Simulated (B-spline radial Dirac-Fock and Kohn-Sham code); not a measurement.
M5 edges in EELS at 200 kV and 20 mrad, Ac to Og

Level of theory: the first Born approximation with generalised oscillator strengths from a Dirac-Hartree-Slater potential (longitudinal and transverse terms; continuum final states only, so no white lines or fine structure); a radial atomic solver. Partial cross sections in barn for windows above the edge. Edges are tabulated values, any marked * orbital energies of the model.

```csv
Z,element,edge (eV),Δ = 50 eV,Δ = 100 eV,Δ = 200 eV
89,Ac,3219.0,41.2,81.7,154
92,U,3552.0,27.4,57.2,111
94,Pu,3775.0,22.1,46.8,91.3
95,Am,3890.0,19.5,41.8,82.4
97,Bk,4127.0,15.2,33.6,67.3
98,Cf,4247.0,13.4,30.1,60.9
99,Es,4368.5*,11.9,27.1,55.2
100,Fm,4491.5*,10.5,24.3,50.0
102,No,4742.1*,8.28,19.7,41.2
104,Rf,5013.5*,6.36,15.7,33.4
105,Db,5152.1*,5.64,14.1,30.2
106,Sg,5292.6*,5.03,12.7,27.4
108,Hs,5579.5*,4.05,10.3,22.6
109,Mt,5725.9*,3.65,9.39,20.6
111,Rg,6022.1*,2.86,7.63,17.0
115,Mc,6658.8*,2.94,6.39,12.9
116,Lv,6823.8*,2.99,6.17,12.1
118,Og,7159.6*,3.09,5.76,10.8
```

Values without a named source are computed, but for edge energies of neutral atoms, which are taken from tables.
